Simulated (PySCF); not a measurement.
**Atomic charges by several schemes**

Species: C₆H₈ClFO.
Z-matrix (Å and degrees, GFN2-xTB geometry), rows numbered from 1:
```
C 
C   1  1.5114
C   2  1.5088  1  113.91
C   2  1.4927  1  118.28  3   148.24
C   4  1.5152  2   61.39  1   104.93
F   5  1.3645  2  115.91  4   106.17
C   5  1.4665  2  121.18  4  -107.52
O   7  1.1931  5  126.09  2    43.85
Cl  7  1.7563  5  113.25  2  -135.42
H   1  1.0865  2  111.39  3   178.60
H   1  1.0881  2  110.34  3    58.10
H   1  1.0884  2  109.35  3   -61.16
H   3  1.0857  2  111.50  1  -177.94
H   3  1.0882  2  109.20  1    62.09
H   3  1.0881  2  110.42  1   -57.00
H   4  1.0794  2  118.99  5   105.53
H   4  1.0795  2  118.91  5  -105.24
```

Density: PBE0/pcSseg-1 (PySCF); schemes: Mulliken, IAO, Hirshfeld and ESP-fitted. Geometry: GFN2-xTB, one conformer, isolated molecule.

Question: Do the Mulliken, IAO, Hirshfeld and ESP-fitted schemes agree on where the charge is lowest?

Answer: The schemes don't all agree: Mulliken C2 (-0.576); IAO C3 (-0.427); Hirshfeld O8 (-0.192); ESP-fitted C1 (-0.638).

Question: Which atoms carry the highest charge in the Mulliken, IAO, Hirshfeld and ESP-fitted schemes?

Answer: The schemes don't all agree: Mulliken C7 (+0.278); IAO C7 (+0.337); Hirshfeld C7 (+0.168); ESP-fitted C2 (+0.311).

Question: Give the atomic charges in each scheme.

Answer: In e:

```
atom                 environment  Mulliken     IAO  Hirshfeld  ESP-fitted
  C1               methyl carbon    -0.109  -0.418     -0.115      -0.638
  C2  three-membered-ring carbon    -0.576  +0.047     +0.023      +0.311
  C3               methyl carbon    -0.120  -0.427     -0.119      -0.482
  C4  three-membered-ring carbon    -0.032  -0.292     -0.085      -0.355
  C5              sp3 C–F carbon    +0.200  +0.222     +0.072      +0.285
  F6              alkyl fluorine    -0.281  -0.292     -0.085      -0.243
  C7          acyl halide carbon    +0.278  +0.337     +0.168      +0.283
  O8             carbonyl oxygen    -0.324  -0.372     -0.192      -0.351
 Cl9        chlorine bonded to C    -0.080  -0.053     -0.052      -0.096
 H10             methyl hydrogen    +0.119  +0.154     +0.042      +0.193
 H11             methyl hydrogen    +0.125  +0.150     +0.048      +0.173
 H12             methyl hydrogen    +0.125  +0.150     +0.049      +0.186
 H13             methyl hydrogen    +0.138  +0.161     +0.036      +0.148
 H14             methyl hydrogen    +0.123  +0.149     +0.048      +0.140
 H15             methyl hydrogen    +0.122  +0.147     +0.045      +0.143
 H16          methylene hydrogen    +0.146  +0.169     +0.057      +0.148
 H17          methylene hydrogen    +0.146  +0.168     +0.060      +0.155
```

Mean size of the charges over all atoms: ESP-fitted 0.255 e, IAO 0.218 e, Mulliken 0.179 e, Hirshfeld 0.076 e. Each set sums to the total charge, 0, to within 0.001 e. The Hirshfeld scheme weights the molecular density at each point by an atom's share of the summed free-atom densities. The ESP scheme is a least-squares fit of atom-centred charges to the potential on four shells outside the van der Waals surface, with the total charge fixed.

Question: How closely do the schemes follow one another over all atoms?

Answer: Correlation coefficient and root-mean-square difference: IAO with Hirshfeld 0.96, 0.163 e; IAO with ESP-fitted 0.95, 0.091 e; Hirshfeld with ESP-fitted 0.89, 0.214 e; Mulliken with Hirshfeld 0.66, 0.172 e; Mulliken with IAO 0.65, 0.197 e; Mulliken with ESP-fitted 0.42, 0.279 e.

Question: How many electrons does the Hirshfeld scheme count on C7?

Answer: Z − q = 6 − (+0.168) = 5.832.

The PBE0/pcSseg-1 NMR shielding run behind this (17 atoms in its input) took 39 s on one thread of Arm Neoverse V1, with a peak memory of 0.81 GiB. The host was shared, so the time is rough.
